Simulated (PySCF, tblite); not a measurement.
Isomers of C4H10ClNSi2, one GFN2-xTB conformer each. Single-point energies are computed at PBE0/pcSseg-1 (PySCF, gas phase, no added dispersion term), electronic only.

Question: Rank them by PBE0/pcSseg-1 energy, lowest first (kJ/mol).
A. `[CH3:1][Si@@H:2]([CH2:3][C:4]#[N:5])[SiH2:6][CH2:7][Cl:8]` with C1–Si2–C3–C4 75°, C1–Si2–Si6–C7 -143°, Si2–Si6–C7–Cl8 -53°
B. `[N:1]#[C:2][CH2:3][C@@H:4]([CH2:5][Cl:6])[SiH2:7][SiH3:8]` with C2–C3–C4–C5 -63°, C3–C4–C5–Cl6 179°, C3–C4–Si7–Si8 158°
C. `[N:1]#[C:2][CH2:3][Si@@H:4]([Cl:5])[CH2:6][CH2:7][SiH3:8]` with C2–C3–Si4–Cl5 -72°, C3–Si4–C6–C7 -174°, Si4–C6–C7–Si8 179°
D. `[N:1]#[C:2][CH2:3][C@@H:4]([SiH3:5])[SiH2:6][CH2:7][Cl:8]` with C2–C3–C4–Si5 -63°, C3–C4–Si6–C7 175°, C4–Si6–C7–Cl8 -55°

Answer: C (0.0), A (104.2), D (172.6), B (185.6).

As drawn, the highest has an Si–Si bond, which the lowest lacks. GFN2-xTB itself gives, in the same order: 0.0, 156.5, 133.9, 126.7. Both levels put the same isomer lowest; measured from each level's own lowest isomer, the values differ by up to 58.9 kJ/mol (N#CC[C@@H](CCl)[SiH2][SiH3]: 126.7 against 185.6).

Question: Which frontier levels, dipoles and rotational constants go with these structures?

Answer: 
```csv
SMILES,"HOMO (eV, PBE0/pcSseg-1)",LUMO (eV),dipole (D),"A, B, C (MHz)"
N#CC[Si@@H](Cl)CC[SiH3],-8.29,0.23,4.14,"1478, 605.0, 496.8"
C[Si@@H](CC#N)[SiH2]CCl,-8.24,-0.63,3.04,"1388, 834.3, 695.8"
N#CC[C@@H]([SiH3])[SiH2]CCl,-8.28,-0.14,2.10,"1981, 641.0, 563.3"
N#CC[C@@H](CCl)[SiH2][SiH3],-8.48,-0.39,3.50,"1586, 766.9, 587.2"
```

Question: What happens when harmonic zero-point energies from GFN2-xTB frequencies are added?

Answer: 
| SMILES | ZPE (kJ/mol) | electronic (kJ/mol) | with ZPE (kJ/mol) |
| --- | --- | --- | --- |
| N#CC[Si@@H](Cl)CC[SiH3] | 326.8 | 0.0 | 0.0 |
| C[Si@@H](CC#N)[SiH2]CCl | 327.5 | 104.2 | 104.8 |
| N#CC[C@@H]([SiH3])[SiH2]CCl | 319.0 | 172.6 | 164.8 |
| N#CC[C@@H](CCl)[SiH2][SiH3] | 321.3 | 185.6 | 180.0 |

The zero-point energies span 8.5 kJ/mol. The order is unchanged.

Wall time of the runs with 18 atoms in the input: PBE0/pcSseg-1 NMR shielding in PySCF (4 runs), 57 to 93 s each. They ran on one thread of various AMD EPYC and Arm Neoverse processors. The times give a sense of scale. The hosts were shared with other jobs.
